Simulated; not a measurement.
A set of 12 reactions (isomerisation), with CCSD(T)/CBS values in kJ/mol:

```tsv
reaction	ΔE
`C1=COCCC1` → `CC1=CCCO1`	-2.8
`FC([SiH3])(Cl)Br` → `C[Si](F)(Cl)Br`	-580.1
`FCO[SiH2][SiH3]` → `CO[SiH](F)[SiH3]`	-202.2
`C=C1CC1` → `CC1=CC1`	47.3
`C=C(O)Cl` → `CC(=O)Cl`	-89.1
`FC1=CCN1` → `CC1(F)C=N1`	0.0
`C=C(Cl)C(C)=O` → `ClC1=CCOC1`	35.7
`ClC1[SiH2]B[SiH2]1` → `ClB[SiH]1C[SiH2]1`	-118.6
`N=[C](O)[AlH2]` → `C1[NH][AlH][O]1`	-175.0
`C1[SiH2]N[SiH2]1` → `CN1[SiH2][SiH2]1`	189.8
`CC(C)(C)C(C)(C)C` → `CC(C)CC(C)(C)C`	2.2
`O[SiH2]OCF` → `OC(O)(F)[SiH3]`	252.7
```

Calculated with an electronic-structure code (gas phase, PBE0-D4/def2-TZVP geometries, no zero-point term in ΔE). CCSD(T)/CBS is the MP2 limit (def2-TZVPP, def2-QZVPP) plus CCSD(T) − MP2 in def2-TZVPP, frozen cores. Functionals use def2-TZVPP. B3LYP here is the variant with VWN-RPA as its local correlation; programs differ in this. For Br outer-core shells are correlated without core-valence functions, which leaves a few kJ/mol of doubt a bond. Scalar relativity is left out up to krypton. One conformer a species, not always the lowest. Close contacts that the SMILES don't draw, and that count in the energies: H···B 1.36 Å in `ClC1[SiH2]B[SiH2]1`.

(1) Give the mean, mean absolute and largest difference (level minus CCSD(T)/CBS, kJ/mol) for: PBE-D4, PBE0-D4, B3LYP-D4, ωB97X-V, ωB97M-V, B2PLYP, PBE, r2SCAN, PBE0, SCS-MP2/def2-TZVPP, CCSD(T)/def2-TZVPP, MP2/def2-QZVPP, SCS-MP2/def2-QZVPP, CCSD/CBS(def2). (An estimate is asked.)

The largest T1 diagnostic in the set is 0.015, for `ClB[SiH]1C[SiH2]1` (customary mark 0.02).

CCSD(T)/CBS is a level of theory with its own doubt, and the functionals carry their triple-zeta basis error, so these figures describe this set and don't rank the functionals.

Answers

(1) The program gave:
```csv
level,mean,mean absolute,largest
PBE-D4,1.4,13.9,38.4
PBE0-D4,-0.6,8.4,-19.4
B3LYP-D4,0.9,8.2,17.0
ωB97X-V,-0.9,5.9,14.2
ωB97M-V,0.6,3.2,-9.4
B2PLYP,-0.9,5.4,-9.4
PBE,0.4,14.4,38.2
r2SCAN,-1.5,6.4,-11.9
PBE0,-1.5,8.8,-18.7
SCS-MP2/def2-TZVPP,-0.5,3.0,9.7
CCSD(T)/def2-TZVPP,0.6,3.2,9.2
MP2/def2-QZVPP,-1.7,5.9,-15.7
SCS-MP2/def2-QZVPP,-1.0,3.9,12.5
CCSD/CBS(def2),-1.2,2.9,-8.4
```

Wall-clock times of runs on species here (7 to 26 atoms): PBE-D4/def2-TZVPP single point (24 runs), 1.2 to 4.7 s each on 2 to 6 threads, plus one NVIDIA H100 GPU for 2 of the runs; B97M-V/def2-TZVPP single point (16 runs), 3.3 to 17 s each on 2 to 6 threads, plus one NVIDIA H100 GPU for 2 of the runs; MP2/def2-QZVPP single point (24 runs), 5.5 to 39 s each on 2 to 6 threads, plus one NVIDIA H100 GPU for 2 of the runs; CCSD(T)/def2-TZVPP single point (24 runs), 20 s to 16 min each on 2 to 6 threads, plus one NVIDIA H100 GPU for 2 of the runs. They ran on various Arm Neoverse and Intel Xeon processors (where recorded). Some hosts and some GPUs were shared with other jobs. The program was a development build.
